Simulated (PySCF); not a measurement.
Isomers of C7H5NO2, one GFN2-xTB conformer each. Single-point energies are computed at PBE0/pcSseg-1 (PySCF, gas phase, no added dispersion term), electronic only.

```csv
SMILES,GFN2-xTB relative energy (kcal/mol)
CC1(C#N)C(=O)C=CC1=O,47.0
Oc1ccc2oncc2c1,17.4
C=NC1=CC(=O)C(=O)C=C1,57.1
c1coc(-c2cocn2)c1,0.0
```

Conformers: `[CH3:1][C:2]1([C:3]#[N:4])[C:5](=[O:6])[CH:7]=[CH:8][C:9]1=[O:10]` with C1–C2–C5–O6 -40°, C2–C5–C7–C8 -10°, C7–C8–C9–O10 -168°, C1–C2–C9–C8 -139°; `[OH:1][c:2]1[cH:3][cH:4][c:5]2[o:6][n:7][cH:8][c:9]2[cH:10]1` with H–O1–C2–C3 180°; `[CH2:1]=[N:2][C:3]1=[CH:4][C:5](=[O:6])[C:7](=[O:8])[CH:9]=[CH:10]1` with C1–N2–C3–C4 63°; `[cH:1]1[cH:2][o:3][c:4](-[c:5]2[cH:6][o:7][cH:8][n:9]2)[cH:10]1` with O3–C4–C5–C6 0°.

What does PBE0/pcSseg-1 give for the same structures?

```
               SMILES  PBE0/pcSseg-1 E (Eh)  PBE0/pcSseg-1 (kcal/mol)  GFN2-xTB (kcal/mol)  point group
    c1coc(-c2cocn2)c1            -474.32706                       0.0                  0.0           Cs
 CC1(C#N)C(=O)C=CC1=O            -474.31826                       5.5                 47.0           Cs
       Oc1ccc2oncc2c1            -474.31729                       6.1                 17.4           Cs
C=NC1=CC(=O)C(=O)C=C1            -474.28804                      24.5                 57.1           C1
```

Both levels put the same isomer lowest; measured from each level's own lowest isomer, the values differ by up to 41.5 kcal/mol (CC1(C#N)C(=O)C=CC1=O: 47.0 against 5.5). As drawn, the lowest has an aromatic ring, which the highest lacks; the highest has a C=O bond, a C=N bond and a C=C bond outside aromatic rings, which the lowest lacks. Neighbours under 2.5 kcal/mol apart (CC1(C#N)C(=O)C=CC1=O and Oc1ccc2oncc2c1) can change places with a better method, another conformer or zero-point energy.

Which frontier levels, dipoles and rotational constants go with these structures?

```tsv
SMILES	HOMO (eV, PBE0/pcSseg-1)	LUMO (eV)	dipole (D)	A, B, C (MHz)
c1coc(-c2cocn2)c1	-6.15	-0.73	0.79	4821, 868.7, 736.1
CC1(C#N)C(=O)C=CC1=O	-8.09	-3.38	4.10	1629, 1527, 1177
Oc1ccc2oncc2c1	-6.75	-1.39	3.46	3668, 1054, 818.5
C=NC1=CC(=O)C(=O)C=C1	-7.18	-3.57	6.88	2956, 962.6, 736.6
```

Cost: 4 timed runs behind this (PBE0/pcSseg-1 NMR shielding; inputs of 15 atoms) needed 26 to 43 s of wall time each, on one thread of AMD EPYC 7B13 (where recorded). Some hosts were shared with other jobs.
